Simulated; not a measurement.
Question: Coulomb parameter of the 4f shell of the samarium ion Sm3+ in the model configuration [Xe] 4f3 5d2, as a second difference U = [E(n + 0.25) + E(n - 0.25) - 2 E(n)] / (0.25)^2 with all orbitals relaxed. "Bare": the charge of the atom changes with n. "Screened": the 5d shell takes up the change at fixed total charge, which measures U(4f,4f) + U(5d,5d) - 2 U(4f,5d). Method: scalar-relativistic Kohn-Sham, SCAN, spin-unpolarised, spherical densities, finite nucleus; meta-GGA in the generalised Kohn-Sham scheme; Fermi nuclear charge, rms radius 5.0819 fm; computed with a radial shooting solver on a logarithmic mesh with Libxc functionals. Estimate both.

Answer: U(bare) = 19.870 eV, U(screened by 5d) = 6.033 eV, against the Slater integral F0(4f,4f) = 30.703 eV with frozen orbitals.

Time and hardware: 5 timed runs behind this took 0.12 s of wall time each, on one thread (processor not recorded).
